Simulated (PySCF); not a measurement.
An unknown is described by computed data only.

Formula: C6H12O3.

- 1H NMR: chemical shifts (computed TMS as zero) by class: 5.42 (2 H), 5.19 (2 H), 4.67 (1 H), 1.75 (1 H), 1.05 (6 H) ppm [GIAO PBE0/pcSseg-1]
- Rotational structure: rotational constants A, B, C: 3.211, 1.162, 1.039 GHz [GFN2-xTB]
- 13C NMR: chemical shifts (computed TMS as zero) by class: 108.0 (1 C), 96.3 (2 C), 37.7 (1 C), 17.6 (2 C) ppm [GIAO PBE0/pcSseg-1]
- NMR, other nuclei: isotropic shieldings of nuclei other than C and H, by class: 222 (2 O), 234 (1 O) ppm [GIAO PBE0/pcSseg-1]
- Dipole: 1.74 D [PBE0/pcSseg-1]

Gas-phase values; electronic properties from PySCF, density fitting. Levels stand in brackets. Geometry: GFN2-xTB, one conformer, isolated molecule. Each NMR value is the plain mean over a class of atoms that symmetry, rotation or inversion makes alike.

Question: Propose a structure and show how it fits.

Answer: Numbering: `[CH3:1][CH:2]([CH3:3])[CH:4]1[O:5][CH2:6][O:7][CH2:8][O:9]1`. Its formula, C6H12O3, gives 1 degree of unsaturation: 1 ring and 0 π bonds in the structure found. 6 carbons fall into 4 classes; from least to most shielded: sp3 carbon bearing two oxygens [C4] (108.0 ppm), sp3 carbon bearing two oxygens [C6/C8] (96.3 ppm, 2 C), sp3 CH carbon [C2] (37.7 ppm), methyl carbon [C1/C3] (17.6 ppm, 2 C, up to 3.1 ppm apart in this geometry). Hydrogen classes from least to most shielded: 2 H on 2 like atoms (sp3 carbon bearing two oxygens), C6/C8 (5.42 ppm), 2 H on 2 like atoms (sp3 carbon bearing two oxygens), C6/C8 (5.19 ppm), 1 H on an sp3 carbon bearing two oxygens, C4 (4.67 ppm), 1 H on an sp3 CH carbon, C2 (1.75 ppm), 6 H on 2 methyl carbons, C1/C3 (1.05 ppm, a mean of values up to 1.0 ppm apart in this geometry). The other shieldings belong to: 222 ppm, cyclic ether oxygen [O5/O9]; 234 ppm, cyclic ether oxygen [O7]. The optimised geometry has point group C1 and is an asymmetric top. Structure: `CC(C)C1OCOCO1`. Computed isomers that give other values at the same levels: `CCOC(=O)OC(C)C` (13C chemical shifts (computed TMS as zero) by class: 162.1 (1 C), 71.7 (1 C), 65.6 (1 C), 24.4 (2 C), 16.6 (1 C) ppm); `CCOC(=O)CCOC` (13C chemical shifts (computed TMS as zero) by class: 178.7 (1 C), 74.2 (1 C), 63.2 (1 C), 58.0 (1 C), 37.8 (1 C), 16.8 (1 C) ppm); `CCCOC(=O)[C@H](C)O` (13C chemical shifts (computed TMS as zero) by class: 186.2 (1 C), 71.0 (1 C), 70.6 (1 C), 25.8 (1 C), 25.7 (1 C), 11.2 (1 C) ppm). The assignments are read from this structure; whether some other isomer fits the data as well wasn't checked.

Run times: 4 timed runs behind this (PBE0/pcSseg-1 NMR shielding; inputs of 21 atoms) took 48 s to 2.1 min of wall time each, on one thread of Arm Neoverse V1 (where recorded). Some hosts were shared with other jobs.
